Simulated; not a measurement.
Species: Bh2+. Configuration: [Rn] 5f14 6d3.75 7s1 7d0.25 (fractional occupations, a model configuration). Method: scalar-relativistic Kohn-Sham, PBE, spin-polarised, spherical densities, point nucleus; open shells are filled with parallel spins first (spin-orbit coupling, left out, can overturn this in heavy ions); computed with a radial shooting solver on a logarithmic mesh with Libxc functionals.

Unscreened Slater integrals over Kohn-Sham orbitals (cm^-1). They are taken over the spin-up orbitals.

F0(7d,7d): 36664
F2(7d,7d): 19979
F4(7d,7d): 13614
F0(7d,6d): 46487
F2(7d,6d): 11141
F4(7d,6d): 5034.6
G0(7d,6d): 2513.3
G2(7d,6d): 3349.3
G4(7d,6d): 2781.1
F0(7d,7s): 45031
G2(7d,7s): 3670.9
F0(7d,5f): 49300
F2(7d,5f): 5105.5
F4(7d,5f): 2135.2
G1(7d,5f): 1490.2
G3(7d,5f): 1376.0
G5(7d,5f): 1120.0
F0(6d,6d): 102100
F2(6d,6d): 54650
F4(6d,6d): 36551
F0(6d,7s): 86881
G2(6d,7s): 32688
F0(6d,5f): 127450
F2(6d,5f): 37616
F4(6d,5f): 18753
G1(6d,5f): 14761
G3(6d,5f): 12489
G5(6d,5f): 9840.6
F0(7s,7s): 78652
F0(7s,5f): 99578
G3(7s,5f): 5044.7
F0(5f,5f): 238780
F2(5f,5f): 120510
F4(5f,5f): 79724
F6(5f,5f): 58982

Derived for the open shells (J is the average intra-shell exchange parameter used in DFT+U). 6d: Racah B = F2/49 - 5 F4/441 = 700.9 cm^-1, C = 35 F4/441 = 2901 cm^-1, C/B = 4.14, F4/F2 = 0.669, J = (F2 + F4)/14 = 6514 cm^-1. 7d: Racah B = F2/49 - 5 F4/441 = 253.4 cm^-1, C = 35 F4/441 = 1081 cm^-1, C/B = 4.26, F4/F2 = 0.681, J = (F2 + F4)/14 = 2400 cm^-1.

Time and hardware: the run behind this took 0.47 s of wall time on one thread (processor not recorded).
